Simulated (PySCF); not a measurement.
Changes within a family of molecules, several properties at once.

PySCF, PBE0/def2-SVPD, density fitting, gas phase; each molecule at its own PBE0-D3(BJ)/def2-SVP geometry, one conformer. Singlet excitations by full TDDFT with frozen cores, triplets by Tamm–Dancoff TDDFT and ionisation energies by ΔSCF, from the lowest of the holes tried. 

Torsions of the conformers computed, which needn't be the lowest (atom-mapped SMILES):
- `[NH2:1][CH2:2][c:3]1[cH:4][cH:5][cH:6][n:7][cH:8]1`: N1–C2–C3–C4 87°, H–N1–C2–C3 58°, H–N1–C2–C3 -57°
- `[O:1]=[CH:2][O:3][c:4]1[cH:5][cH:6][cH:7][n:8][cH:9]1`: O1–C2–O3–C4 2°, C2–O3–C4–C5 -8°
- `[CH3:1][S:2](=[O:3])(=[O:4])[c:5]1[cH:6][cH:7][cH:8][n:9][cH:10]1`: C1–S2–C5–C6 95°
- `[CH3:1][CH2:2][O:3][c:4]1[cH:5][cH:6][cH:7][n:8][cH:9]1`: C1–C2–O3–C4 -178°, C2–O3–C4–C5 179°
- `[SiH3:1][NH:2][c:3]1[cH:4][cH:5][cH:6][n:7][cH:8]1`: Si1–N2–C3–C4 0°
- `[CH3:1][C:2](=[S:3])[c:4]1[cH:5][cH:6][cH:7][n:8][cH:9]1`: C1–C2–C4–C5 -179°
- `[CH3:1][S@:2](=[O:3])[c:4]1[cH:5][cH:6][cH:7][n:8][cH:9]1`: C1–S2–C4–C5 108°
- `[CH3:1]/[N:2]=[CH:3]/[c:4]1[cH:5][cH:6][cH:7][n:8][cH:9]1`: N2–C3–C4–C5 0°
- `[O:1]=[S:2](=[O:3])([OH:4])[c:5]1[cH:6][cH:7][cH:8][n:9][cH:10]1`: O1–S2–C5–C6 27°, H–O4–S2–O1 150°
- `[CH3:1][O:2][CH2:3][c:4]1[cH:5][cH:6][cH:7][n:8][cH:9]1`: C1–O2–C3–C4 -178°, O2–C3–C4–C5 16°
- `[CH3:1][CH2:2][CH2:3][c:4]1[cH:5][cH:6][cH:7][n:8][cH:9]1`: C1–C2–C3–C4 180°, C2–C3–C4–C5 87°
- `[CH3:1][C:2]([CH3:3])([CH3:4])[c:5]1[cH:6][cH:7][cH:8][n:9][cH:10]1`: C1–C2–C5–C6 -1°

Reference: `NCc1cccnc1`, with HOMO energy -7.04 eV, LUMO energy -0.96 eV, lowest singlet excitation 4.71 eV, lowest triplet excitation 4.05 eV, mean polarisability 84.3 au, dipole moment 1.97 D and vertical ionisation energy 8.88 eV.

Changes against it:

```
          molecule  Δ HOMO energy (eV)  Δ LUMO energy (eV)  Δ lowest singlet excitation (eV)  Δ lowest triplet excitation (eV)  Δ mean polarisability (au)  Δ dipole moment (D)  Δ vertical ionisation energy (eV)
   [SiH3]Nc1cccnc1               +0.67               +0.21                              0.00                             -0.38                       +17.3                +0.58                              -0.78
    CC(=S)c1cccnc1               +0.44               -1.90                             -2.53                             -2.31                       +29.7                -0.91                              -0.45
 C[S@](=O)c1cccnc1               +0.03               -0.35                             -0.07                             -0.06                       +16.1                +0.27                              -0.03
    C/N=C/c1cccnc1               -0.33               -0.73                             -0.42                             -0.64                       +17.7                -0.49                              +0.18
O=S(=O)(O)c1cccnc1               -1.11               -1.00                             -0.13                             -0.03                        +7.8                +1.78                              +1.17
      CC#Cc1cccnc1               +0.19               -0.26                             -0.13                             -0.59                       +21.7                +0.69                              -0.31
       COCc1cccnc1               -0.22               +0.23                             +0.19                             +0.09                        +8.8                +0.70                              +0.14
       CCCc1cccnc1               -0.23               +0.18                             +0.10                             +0.05                       +16.2                +0.56                              +0.24
  CC(C)(C)c1cccnc1               -0.18               +0.25                             +0.12                             +0.08                       +26.8                +0.55                              +0.17
```

Rows whose labels were lost:

| row | Δ HOMO energy (eV) | Δ LUMO energy (eV) | Δ lowest singlet excitation (eV) | Δ lowest triplet excitation (eV) | Δ mean polarisability (au) | Δ dipole moment (D) | Δ vertical ionisation energy (eV) |
| --- | --- | --- | --- | --- | --- | --- | --- |
| P | -0.54 | -0.31 | +0.14 | 0.00 | -2.1 | -1.31 | +0.56 |
| Q | +0.25 | +0.18 | +0.09 | -0.11 | +9.8 | +0.16 | -0.28 |
| R | -0.93 | -0.83 | -0.12 | -0.03 | +16.4 | +2.72 | +0.89 |

Task: Which row belongs to which of `O=COc1cccnc1`, `CS(=O)(=O)c1cccnc1` and `CCOc1cccnc1`?

Result: P = `O=COc1cccnc1`, Q = `CCOc1cccnc1` and R = `CS(=O)(=O)c1cccnc1`. P and Q are told apart most clearly by the mean polarisability (-2.1 against +9.8 au); P and R are told apart most clearly by the dipole moment (-1.31 against +2.72 D); Q and R are told apart most clearly by the dipole moment (+0.16 against +2.72 D).

Task: Fit a straight line for the change of the lowest singlet excitation against that of the lowest triplet excitation over the labelled rows, and test it on P, Q and R.

Result: Over the 9 labelled rows the slope is 1.08 eV/eV, the intercept +0.13 eV, r = 0.97 and the standard error 0.23 eV. P: predicted +0.13, computed +0.14 eV; Q: predicted +0.02, computed +0.09 eV; R: predicted +0.10, computed -0.12 eV. The mean miss is 0.1 eV, against 0.36 eV for guessing the labelled rows' mean: the line carries over to these rows.

Time and hardware: 13 timed runs behind this (TDDFT PBE0/def2-SVPD; inputs of 14 to 23 atoms) took 2.3 to 15 min of wall time each (median 4.8 min), on one thread of various Intel Xeon processors (where recorded). Some hosts were shared, so the times are rough.
